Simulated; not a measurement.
Reactions of CH$_{7}$InOSi (`[OH][InH][CH2][SiH3]`).

Isolated molecules relaxed with PBE0-D4/def2-TZVP; ΔE leaves out vibrations. CBS: MP2 limit from def2 TZ/QZ plus the TZ coupled-cluster correction, frozen cores. This one scheme is used for every species, atoms too. Functionals use def2-TZVPP. No spin–orbit coupling; open shells (•) take unrestricted orbitals. Spin–orbit coupling would lower the free atoms: a little for C, O, Si; strongly for In. Elements past krypton have def2 core potentials. For In, Se outer-core shells are correlated without core-valence functions, so the limit isn't a true one: a few kJ/mol of doubt a bond, and 10 to 20 or more in all where bonds break to atoms. Scalar relativity is left out up to krypton. Each species was taken in one conformer, which may not be the lowest.

```
                                                                       reaction  r2SCAN-D4 (eV)  PBE-D4 (eV)  CCSD(T)/CBS(def2) (eV)
                                 `[OH][InH][CH2][SiH3]` → `[CH3][InH][O][SiH3]`           -1.04        -0.91                   -1.03
                    `[OH][InH][CH2][SiH3]` + NH₃ → `[NH2][InH][OH]` + `C[SiH3]`           -0.20        -0.17                   -0.17
                     `[OH][InH][CH2][SiH3]` + H₂O → `[OH][InH][OH]` + `C[SiH3]`           -0.48        -0.43                   -0.38
               `[OH][InH][CH2][SiH3]` + `CNBO` → `C[NH][InH][OH]` + `OBC[SiH3]`            0.94         0.94                    0.92
`[OH][InH][CH2][SiH3]` + `CC[SiH](O)F` → `O[SiH](F)C[SiH3]` + `C[CH2][InH][OH]`            0.09         0.08                    0.11
  `[OH][InH][CH2][SiH3]` + `C[SiH]1CO1` → `[SiH3][SiH]1CO1` + `C[CH2][InH][OH]`            0.73         0.59                    0.76
         `[OH][InH][CH2][SiH3]` + `OC[SeH]` → `[OH][InH][OH]` + `[SiH3]CC[SeH]`           -0.78        -0.74                   -0.84
                            `[OH][InH][CH2][SiH3]` → C• + 7 H• + In• + O• + Si•           35.35        35.36                   35.61
                        `[OH][InH][CH2][SiH3]` + CH₄ → `C[CH2][InH][OH]` + SiH₄            0.77         0.72                    0.75
                `[OH][InH][CH2][SiH3]` + ethane → `C[CH2][InH][OH]` + `C[SiH3]`            0.22         0.20                    0.25
```

Largest T1 diagnostic: 0.017, for `[OH][InH][OH]`.

Wall times of runs on species here (3 to 12 atoms): PBE-D4/def2-TZVPP single point (20 runs), 0.25 to 5.5 s each on 2 to 4 threads; r2SCAN-D4/def2-TZVPP single point (20 runs), 0.45 to 8 s each on 2 to 4 threads; PBE0-D4/def2-TZVP relaxation (20 runs), 0.8 s to 2.3 min each on 2 to 4 threads, plus one NVIDIA H100 GPU for one of the runs; PBE0-D4/def2-TZVP vibrational analysis (17 runs), 0.8 s to 3.4 min each on 2 to 4 threads, plus one NVIDIA H100 GPU for one of the runs. They ran on various AMD EPYC, Arm Neoverse and Intel Xeon processors (where recorded). Some hosts and some GPUs were shared, so the times are rough. The program was a development build.
